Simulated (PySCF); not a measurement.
Geometry (Å), X unknown:
```csv
atom,x,y,z
X1,0.04,0.00,1.54
C2,0.00,-0.01,3.61
H3,-1.05,0.04,3.93
H4,0.55,0.87,3.97
H5,0.47,-0.94,3.96
N6,0.05,0.01,-1.30
C7,0.01,0.01,-2.46
C8,-0.03,0.00,-3.91
H9,-1.07,0.10,-4.26
H10,0.38,-0.94,-4.29
H11,0.56,0.84,-4.30
O12,1.68,-0.04,1.23
O13,-0.75,1.43,1.20
O14,-0.81,-1.40,1.19
```

Total charge 0, multiplicity 1, PBE0-D3(BJ)/def2-SVP geometry.

GIAO shieldings of the other atoms, PBE0, x2c-TZVPall-2c with free s on X and pcSseg-1 elsewhere, two-component X2C with screened spin–orbit coupling, gas phase (PySCF).

```json
{"atoms": "O12/O13/O14", "spin-free (ppm)": "-921.2", "with spin–orbit (ppm)": "-915.7"}
{"atoms": "N6", "spin-free (ppm)": "-21.0", "with spin–orbit (ppm)": "-22.1"}
{"atoms": "C2", "spin-free (ppm)": "161.9", "with spin–orbit (ppm)": "162.6"}
{"atoms": "C7", "spin-free (ppm)": "68.0", "with spin–orbit (ppm)": "68.1"}
{"atoms": "C8", "spin-free (ppm)": "183.3", "with spin–orbit (ppm)": "183.7"}
{"atoms": "H3/H4/H5", "spin-free (ppm)": "29.71", "with spin–orbit (ppm)": "29.50"}
{"atoms": "H9/H10/H11", "spin-free (ppm)": "29.56", "with spin–orbit (ppm)": "29.58"}
```

The difference holds spin–orbit coupling.

What is X, and roughly what is its own shielding with spin–orbit coupling?

Results:

X is technetium (Tc); σ = -1672 ppm at X1. The compound is SMILES CC#[N]->[Tc]([CH3])(=[O])(=[O])=[O], C3H6NO3Tc.

Of two timed runs behind this (inputs of 14 atoms), the shorter needed 82 s of wall time and the longer 5.8 min, on one thread of Arm Neoverse V2. The hosts were shared, so the times are rough.
